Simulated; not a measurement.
The numbers below are computed, except where a source is named.
Pa I, 91 electrons, occupied as [Rn] 5f2 6d1 7s2. Code: a radial shooting solver on a logarithmic mesh with Libxc functionals. Model: scalar-relativistic Kohn-Sham, r2SCAN, spin-polarised, spherical densities, finite nucleus; open shells are filled with parallel spins first (spin-orbit coupling, left out, can overturn this in heavy ions); meta-GGA in the generalised Kohn-Sham scheme; Fermi nuclear charge, rms radius 5.6995 fm; hard spherical wall at 15 bohr.

Unscreened Slater integrals over Kohn-Sham orbitals (cm^-1). They are taken over the spin-up orbitals. Empty in this configuration: 7p.

F0(5f,5f): 126940
F2(5f,5f): 60881
F4(5f,5f): 38978
F6(5f,5f): 28337
F0(5f,6d): 76716
F2(5f,6d): 26354
F4(5f,6d): 14521
G1(5f,6d): 19426
G3(5f,6d): 13364
G5(5f,6d): 9750.4
F0(5f,7s): 60662
G3(5f,7s): 5107.9
F0(5f,6p): 112950
F2(5f,6p): 52785
G2(5f,6p): 39731
G4(5f,6p): 28416
F0(5f,7p): 44471
F2(5f,7p): 7930.1
G2(5f,7p): 2298.7
G4(5f,7p): 1978.4
F0(6d,6d): 61824
F2(6d,6d): 31477
F4(6d,6d): 20526
F0(6d,7s): 53246
G2(6d,7s): 20986
F0(6d,6p): 75216
F2(6d,6p): 32945
G1(6d,6p): 34039
G3(6d,6p): 21183
F0(6d,7p): 41324
F2(6d,7p): 15921
G1(6d,7p): 11607
G3(6d,7p): 8158.7
F0(7s,7s): 48574
F0(7s,6p): 59785
G1(7s,6p): 5598.3
F0(7s,7p): 39469
G1(7s,7p): 21592
F0(6p,6p): 105980
F2(6p,6p): 57801
F0(6p,7p): 44033
F2(6p,7p): 9296.3
G0(6p,7p): 1546.2
G2(6p,7p): 2107.9
F0(7p,7p): 34612
F2(7p,7p): 18761

Derived for the open shells (J is the average intra-shell exchange parameter used in DFT+U). 5f: F4/F2 = 0.640, F6/F2 = 0.465, J = (286 F2 + 195 F4 + 250 F6)/6435 = 4988 cm^-1. 6d: Racah B = F2/49 - 5 F4/441 = 409.7 cm^-1, C = 35 F4/441 = 1629 cm^-1, C/B = 3.98, F4/F2 = 0.652, J = (F2 + F4)/14 = 3714 cm^-1.

Cost: the run behind this took 0.55 s on one thread (processor not recorded).
